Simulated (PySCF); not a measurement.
A series of substituents X on one scaffold: NC-X. Isolated molecules, 0 K electronic values unless said otherwise. One relaxed conformer stands for each flexible species; it need not be the lowest. Strings in code marks are SMILES.

Level of theory: B3LYP-D3(BJ)/def2-TZVP (PySCF). All candidates: neutral, multiplicity 1. B3LYP has the VWN-RPA correlation part, as in Gaussian. Excitations are Tamm–Dancoff values on a coarser integration grid. The basis has no diffuse functions, so Rydberg states are missing or too high.

HOMO: -7.44 eV
T1 excitation (TDA): 4.52 eV
dipole moment: 4.27 D

### Question
Name which member has these values.
(A) `CSC#N`
(B) `N#CS`
(C) `CC(=O)C#N`
(D) `N#CCC#N`

### Answer
A, `CSC#N`. The others give `N#CS`: -8.05 eV, 4.87 eV, 3.56 D; `N#CCC#N`: -9.85 eV, 6.37 eV, 3.85 D; `CC(=O)C#N`: -8.55 eV, 3.40 eV, 3.51 D
